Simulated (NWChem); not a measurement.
System: In₂N₂H₄Cl₄; SMILES of its parts [NH2][In]([Cl])[Cl].[NH2][In]([Cl])[Cl]

NWChem input:

```
start job
memory heap 200 mb stack 900 mb global 1100 mb
geometry units angstroms noautoz
  In     0.000000     1.632497     0.000000
  In     0.000000    -1.632497     0.000000
  N      0.000000     0.000000     1.474344
  H     -0.819744     0.000000     2.084852
  H      0.819744     0.000000     2.084852
  Cl     2.052341     2.764473     0.000000
  Cl    -2.052341     2.764473     0.000000
  N      0.000000     0.000000    -1.474344
  H      0.819744     0.000000    -2.084852
  H     -0.819744     0.000000    -2.084852
  Cl     2.052341    -2.764473     0.000000
  Cl    -2.052341    -2.764473     0.000000
end
basis spherical
  * library sto-3g
end
dft
  xc hfexch
  iterations 150
  mulliken
end
task dft energy
```

Parts of the log:

```
             Northwest Computational Chemistry Package (NWChem) 7.3.0
             --------------------------------------------------------

 D2H symmetry detected

                             Geometry "geometry" -> ""
                             -------------------------

 Output coordinates in angstroms (scale by  1.889725989 to convert to a.u.)

  No.       Tag          Charge          X              Y              Z
 ---- ---------------- ---------- -------------- -------------- --------------
    1 In                  49.0000     0.00000000     1.63249700     0.00000000
    2 In                  49.0000     0.00000000    -1.63249700     0.00000000
    3 N                    7.0000     0.00000000     0.00000000     1.47434400
    4 H                    1.0000    -0.81974400     0.00000000     2.08485200
    5 H                    1.0000     0.81974400     0.00000000     2.08485200
    6 Cl                  17.0000     2.05234100     2.76447300     0.00000000
    7 Cl                  17.0000    -2.05234100     2.76447300     0.00000000
    8 N                    7.0000     0.00000000     0.00000000    -1.47434400
    9 H                    1.0000     0.81974400     0.00000000    -2.08485200
   10 H                    1.0000    -0.81974400     0.00000000    -2.08485200
   11 Cl                  17.0000     2.05234100    -2.76447300     0.00000000
   12 Cl                  17.0000    -2.05234100    -2.76447300     0.00000000

 Effective nuclear repulsion energy (a.u.)    2282.5162288553

      Symmetry information
      --------------------

 Group name             D2h
 Group number             26
 Group order               8
 No. of unique centers     4

  xc_inp: hfexch multiplicative factor not found.

                                 NWChem DFT Module
                                 -----------------

 Summary of "ao basis" -> "ao basis" (spherical)
 ------------------------------------------------------------------------------
       Tag                 Description            Shells   Functions and Types
 ---------------- ------------------------------  ------  ---------------------
 In                          sto-3g                 11       27   5s4p2d
 N                           sto-3g                  3        5   2s1p
 H                           sto-3g                  1        1   1s
 Cl                          sto-3g                  5        9   3s2p

      Symmetry analysis of basis
      --------------------------

        ag         24
        au          4
        b1g        13
        b1u        12
        b2g         6
        b2u        21
        b3g         9
        b3u        15

            General Information
            -------------------
          SCF calculation type: DFT
          Wavefunction type:  closed shell.
          No. of atoms     :    12
          No. of electrons :   184
           Alpha electrons :    92
            Beta electrons :    92
          Charge           :     0
          Spin multiplicity:     1
          Use of symmetry is: on ; symmetry adaption is: on
          Maximum number of iterations: 150
          AO basis - number of functions:   104
                     number of shells:    52
          Convergence on energy requested:  1.00D-06
          Convergence on density requested:  1.00D-05
          Convergence on gradient requested:  5.00D-04

              XC Information
              --------------
                     Hartree-Fock (Exact) Exchange  1.000

      Superposition of Atomic Density Guess
      -------------------------------------

 Sum of atomic energies:      -13292.87256770

      Non-variational initial energy
      ------------------------------

 Total energy =  -13293.175971
 1-e energy   =  -22985.081545
 2-e energy   =    7409.389344
 HOMO         =      -0.184467
 LUMO         =       0.148968

      Symmetry analysis of molecular orbitals - initial
      -------------------------------------------------

  Numbering of irreducible representations:

     1 ag          2 au          3 b1g         4 b1u         5 b2g
     6 b2u         7 b3g         8 b3u

  Orbital symmetries:

     1 b2u         2 ag          3 b2u         4 ag          5 b2u
     6 b1g         7 b3u         8 ag          9 b3g        10 b1u
    11 b2u        12 ag         13 b1g        14 b3u        15 b2u
    16 ag         17 b2u        18 b1g        19 b3u        20 ag
    21 b3g        22 b1u        23 ag         24 b2u        25 b3u
    26 b1g        27 b1u        28 b3g        29 b2g        30 au
    31 ag         32 b2u        33 ag         34 b1u        35 b2u
    36 ag         37 b1g        38 b3u        39 b1g        40 b2u
    41 ag         42 b3u        43 b3g        44 b1u        45 b2u
    46 ag         47 b3u        48 b1g        49 b2g        50 au
    51 ag         52 b2u        53 b3u        54 b1g        55 ag
    56 b2u        57 b1u        58 b3g        59 ag         60 b1u
    61 b2u        62 ag         63 b3u        64 b1g        65 ag
    66 b2u        67 b3u        68 b2g        69 b1g        70 b3u
    71 ag         72 b1u        73 b3g        74 b2u        75 au
    76 b2u        77 b2g        78 ag         79 ag         80 b1g
    81 b3g        82 b3u        83 b1u        84 b2u        85 au
    86 b2g        87 b1g        88 b3u        89 ag         90 b1u
    91 b2u        92 b3g        93 ag         94 b2u        95 b1u
    96 ag         97 b3u        98 b3g        99 b1g       100 b2u
   101 b1u       102 b2g

     ---------------------------------------------
      Total Density - Mulliken Population Analysis
     ---------------------------------------------

    Atom       Charge   Shell Charges
 -----------   ------   -------------------------------------------------------
    1 In  49    47.48   2.00  2.00  6.00  2.00  5.99  2.01  5.97  0.76  0.78 10.00  9.97
    2 In  49    47.48   2.00  2.00  6.00  2.00  5.99  2.01  5.97  0.76  0.78 10.00  9.97
    3 N    7     7.63   2.00  1.64  4.00
    4 H    1     0.75   0.75
    5 H    1     0.75   0.75
    6 Cl  17    17.69   2.00  2.00  5.99  1.98  5.72
    7 Cl  17    17.69   2.00  2.00  5.99  1.98  5.72
    8 N    7     7.63   2.00  1.64  4.00
    9 H    1     0.75   0.75
   10 H    1     0.75   0.75
   11 Cl  17    17.69   2.00  2.00  5.99  1.98  5.72
   12 Cl  17    17.69   2.00  2.00  5.99  1.98  5.72

   convergence    iter        energy       DeltaE   RMS-Dens  Diis-err
 ---------------- ----- ----------------- --------- --------- ---------
 d= 0,ls=0.0,diis     1 -13294.3594712230 -1.56D+04  1.05D-02  2.83D-01
 d= 0,ls=0.0,diis     2 -13294.4617560546 -1.02D-01  1.95D-03  1.27D-02
 d= 0,ls=0.0,diis     3 -13294.4660325918 -4.28D-03  6.31D-04  8.81D-04
 d= 0,ls=0.0,diis     4 -13294.4663668362 -3.34D-04  1.68D-04  1.10D-04
 d= 0,ls=0.0,diis     5 -13294.4663947724 -2.79D-05  3.97D-05  2.41D-06
  Resetting Diis
 d= 0,ls=0.0,diis     6 -13294.4663958710 -1.10D-06  5.67D-06  4.36D-08
 d= 0,ls=0.0,diis     7 -13294.4663958914 -2.04D-08  6.99D-07  1.30D-09

         Total DFT energy =   -13294.466395891423
      One electron energy =   -22968.578350077085
           Coulomb energy =     7826.786342884092
    Exchange-Corr. energy =     -435.190617553735
 Nuclear repulsion energy =     2282.516228855306

 Numeric. integr. density =        0.000000000000

                  Occupations of the irreducible representations
                  ----------------------------------------------

                     irrep           alpha         beta
                     --------     --------     --------
                     ag               21.0         21.0
                     au                4.0          4.0
                     b1g              12.0         12.0
                     b1u              10.0         10.0
                     b2g               5.0          5.0
                     b2u              19.0         19.0
                     b3g               8.0          8.0
                     b3u              13.0         13.0

                       DFT Final Molecular Orbital Analysis
                       ------------------------------------

 Vector   90  Occ=2.000000D+00  E=-3.641912D-01  Symmetry=b3u
              MO Center=  1.8D-14,  7.6D-10, -1.7D-16, r^2= 1.3D+01
   Bfn.  Coefficient  Atom+Function         Bfn.  Coefficient  Atom+Function
  ----- ------------  ---------------      ----- ------------  ---------------
    68      0.404940   6 Cl px               77      0.404940   7 Cl px
    93      0.404940  11 Cl px              102      0.404940  12 Cl px
    69     -0.300052   6 Cl py               78      0.300052   7 Cl py
    94      0.300052  11 Cl py              103     -0.300052  12 Cl py
    64     -0.110640   6 Cl px               73     -0.110640   7 Cl px

 Vector   91  Occ=2.000000D+00  E=-3.641773D-01  Symmetry=b1g
              MO Center= -3.9D-14, -7.6D-10,  2.2D-18, r^2= 1.3D+01
   Bfn.  Coefficient  Atom+Function         Bfn.  Coefficient  Atom+Function
  ----- ------------  ---------------      ----- ------------  ---------------
    68      0.404568   6 Cl px               77      0.404568   7 Cl px
    93     -0.404568  11 Cl px              102     -0.404568  12 Cl px
    69     -0.300541   6 Cl py               78      0.300541   7 Cl py
    94     -0.300541  11 Cl py              103      0.300541  12 Cl py
    64     -0.110555   6 Cl px               73     -0.110555   7 Cl px

 Vector   92  Occ=2.000000D+00  E=-3.608651D-01  Symmetry=b2u
              MO Center=  3.1D-14, -1.9D-14, -1.2D-15, r^2= 1.1D+01
   Bfn.  Coefficient  Atom+Function         Bfn.  Coefficient  Atom+Function
  ----- ------------  ---------------      ----- ------------  ---------------
    69      0.464588   6 Cl py               78      0.464588   7 Cl py
    94      0.464588  11 Cl py              103      0.464588  12 Cl py
    58      0.258331   3 N  py               83      0.258331   8 N  py
    65     -0.125899   6 Cl py               74     -0.125899   7 Cl py
    90     -0.125899  11 Cl py               99     -0.125899  12 Cl py

 Vector   93  Occ=0.000000D+00  E= 2.172619D-01  Symmetry=ag
              MO Center= -4.7D-17,  5.9D-16,  6.5D-17, r^2= 7.2D+00
   Bfn.  Coefficient  Atom+Function         Bfn.  Coefficient  Atom+Function
  ----- ------------  ---------------      ----- ------------  ---------------
    14      0.774570   1 In s                41      0.774570   2 In s
    56     -0.387812   3 N  s                81     -0.387812   8 N  s
    68      0.335547   6 Cl px               77     -0.335547   7 Cl px
    93      0.335547  11 Cl px              102     -0.335547  12 Cl px
    67     -0.194111   6 Cl s                76     -0.194111   7 Cl s

 Vector   94  Occ=0.000000D+00  E= 2.530598D-01  Symmetry=b2u
              MO Center=  3.9D-16, -9.6D-15,  4.4D-16, r^2= 8.0D+00
   Bfn.  Coefficient  Atom+Function         Bfn.  Coefficient  Atom+Function
  ----- ------------  ---------------      ----- ------------  ---------------
    14      0.766373   1 In s                41     -0.766373   2 In s
    68      0.357255   6 Cl px               77     -0.357255   7 Cl px
    93     -0.357255  11 Cl px              102      0.357255  12 Cl px
    58     -0.283533   3 N  py               83     -0.283533   8 N  py
    16      0.275105   1 In py               43      0.275105   2 In py

 Vector   95  Occ=0.000000D+00  E= 2.726513D-01  Symmetry=b1u
              MO Center=  3.8D-16, -2.6D-15, -6.8D-17, r^2= 5.5D+00
   Bfn.  Coefficient  Atom+Function         Bfn.  Coefficient  Atom+Function
  ----- ------------  ---------------      ----- ------------  ---------------
    17      0.779715   1 In pz               44      0.779715   2 In pz
    56     -0.433357   3 N  s                81      0.433357   8 N  s
    13     -0.238812   1 In pz               40     -0.238812   2 In pz
    59      0.148061   3 N  pz               70     -0.148517   6 Cl pz
    79     -0.148517   7 Cl pz               84      0.148061   8 N  pz

     ---------------------------------------------
      Total Density - Mulliken Population Analysis
     ---------------------------------------------

    Atom       Charge   Shell Charges
 -----------   ------   -------------------------------------------------------
    1 In  49    47.82   2.00  2.00  6.00  2.00  5.99  2.01  5.98  0.72  1.17 10.00  9.95
    2 In  49    47.82   2.00  2.00  6.00  2.00  5.99  2.01  5.98  0.72  1.17 10.00  9.95
    3 N    7     7.59   2.00  1.61  3.99
    4 H    1     0.82   0.82
    5 H    1     0.82   0.82
    6 Cl  17    17.48   2.00  2.00  5.99  1.99  5.50
    7 Cl  17    17.48   2.00  2.00  5.99  1.99  5.50
    8 N    7     7.59   2.00  1.61  3.99
    9 H    1     0.82   0.82
   10 H    1     0.82   0.82
   11 Cl  17    17.48   2.00  2.00  5.99  1.99  5.50
   12 Cl  17    17.48   2.00  2.00  5.99  1.99  5.50

     -------------------------------------------
      Total Density - Lowdin Population Analysis
     -------------------------------------------

    Atom       Charge   Shell Charges
 -----------   ------   -------------------------------------------------------
    1 In  49    48.11   2.00  2.00  6.00  2.00  5.99  1.99  5.88  0.80  1.52 10.00  9.95
    2 In  49    48.11   2.00  2.00  6.00  2.00  5.99  1.99  5.88  0.80  1.52 10.00  9.95
    3 N    7     7.37   1.99  1.38  4.00
    4 H    1     0.87   0.87
    5 H    1     0.87   0.87
    6 Cl  17    17.39   2.00  2.00  5.98  1.93  5.48
    7 Cl  17    17.39   2.00  2.00  5.98  1.93  5.48
    8 N    7     7.37   1.99  1.38  4.00
    9 H    1     0.87   0.87
   10 H    1     0.87   0.87
   11 Cl  17    17.39   2.00  2.00  5.98  1.93  5.48
   12 Cl  17    17.39   2.00  2.00  5.98  1.93  5.48

     Multipole analysis of the density
     ---------------------------------

     L   x y z        total         alpha         beta         nuclear
     -   - - -        -----         -----         ----         -------
     0   0 0 0     -0.000000    -92.000000    -92.000000    184.000000

     1   1 0 0     -0.000000     -0.000000     -0.000000      0.000000
     1   0 1 0     -0.000000     -0.000000     -0.000000      0.000000
     1   0 0 1     -0.000000     -0.000000     -0.000000     -0.000000

     2   2 0 0    -98.965778   -565.699813   -565.699813   1032.433847
     2   1 1 0      0.000000      0.000000      0.000000      0.000000
     2   1 0 1     -0.000000     -0.000000     -0.000000      0.000000
     2   0 2 0   -102.745461  -1445.608547  -1445.608547   2788.471633
     2   0 1 1     -0.000000     -0.000000     -0.000000      0.000000
     2   0 0 2    -65.774384   -118.267938   -118.267938    170.761491
```

Level: Hartree-Fock/STO-3G, non-relativistic. The geometry was optimised at PBE0/def2-SVP (def2 core potentials past Kr). No frequency run checked for a minimum.
